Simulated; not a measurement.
All-electron atom: neutral thorium in [Rn] 6d1 7s2 7f1 (not the ground configuration).

Method: scalar-relativistic Kohn-Sham, r2SCAN, spin-polarised, spherical densities, finite nucleus; open shells are filled with parallel spins first (spin-orbit coupling, left out, can overturn this in heavy ions); meta-GGA in the generalised Kohn-Sham scheme; Fermi nuclear charge, rms radius 5.7848 fm; computed with a radial shooting solver on a logarithmic mesh with Libxc functionals.

Energy parts (hartree):
part                       energy
total                 -26436.4106
kinetic                30783.4318
electron-nucleus      -66617.6003
Hartree                 9851.3153
exchange-correlation    -453.5574

Orbitals (lengths in bohr, moments of r in powers of bohr; <r^-3> diverges for s and p1/2; r(max) is where P^2 peaks; r(90%) holds 90 % of the orbital's charge):
orbital  occ.  eigenvalue (hartree)    <r^-3>  r(90%)    r(max)      <r^2>
1s down     1             -4044.008         -  0.0261  0.008451  0.0002786
1s up       1             -4044.008         -  0.0261  0.008451  0.0002786
2s up       1             -751.4341         -  0.0924   0.04994   0.004173
2s down     1             -751.4331         -  0.0924   0.04994   0.004173
2p up       3             -629.1664     43300  0.0897   0.04243   0.003690
2p down     3             -629.1656     43300  0.0897   0.04243   0.003690
3s up       1             -189.0474         -   0.224    0.1411    0.02669
3s down     1             -189.0472         -   0.224    0.1411    0.02669
3p up       3             -154.7772     10440   0.234    0.1433    0.02841
3p down     3             -154.7770     10440   0.234    0.1433    0.02841
3d up       5             -123.8778      1179   0.220    0.1172    0.02365
3d down     5             -123.8773      1179   0.220    0.1172    0.02365
4s up       1             -48.02297         -   0.474    0.3149     0.1240
4s down     1             -48.02240         -   0.474    0.3149     0.1240
4p up       3             -36.77472      2707   0.514    0.3353     0.1439
4p down     3             -36.77428      2707   0.514    0.3353     0.1439
4d up       5             -25.02186     277.7   0.548    0.3389     0.1580
4d down     5             -25.02126     277.7   0.548    0.3389     0.1580
4f up       7             -12.46003     61.05   0.576    0.2969     0.1611
4f down     7             -12.45929     61.05   0.576    0.2970     0.1611
5s up       1             -10.80011         -   0.987    0.6609     0.5461
5s down     1             -10.79753         -   0.987    0.6608     0.5462
5p up       3              -7.37771     613.4    1.12    0.7325     0.6919
5p down     3              -7.37540     613.2    1.12    0.7325     0.6922
5d up       5              -3.63954     50.91    1.35    0.8331     0.9803
5d down     5              -3.63782     50.88    1.35    0.8333     0.9803
6s up       1              -1.95704         -    2.19     1.418      2.661
6s down     1              -1.95119         -    2.18     1.416      2.634
6p up       3              -1.11623     102.8    2.69     1.678      3.940
6p down     3              -1.09821     105.7    2.67     1.669      3.878
7s up       1              -0.33520         -    5.28     3.358      15.34
7s down     1              -0.31778         -    5.45     3.434      16.24
6d up       1              -0.31500     4.851    4.28     2.344      9.295
6d down     0              -0.28440     4.853    4.38     2.328      9.602
7f up       1              -0.01287  0.006183    40.7     31.60      952.9

The highest occupied level is 7f up at -0.350 eV. The configuration is held as typed, so some empty levels lie below it. The electron density at the nucleus is 5.726e+06 e/bohr^3 (large components only). Spin moment in Bohr magnetons: 2.

Timing: the run behind this took 0.37 s of wall time on one thread (processor not recorded).
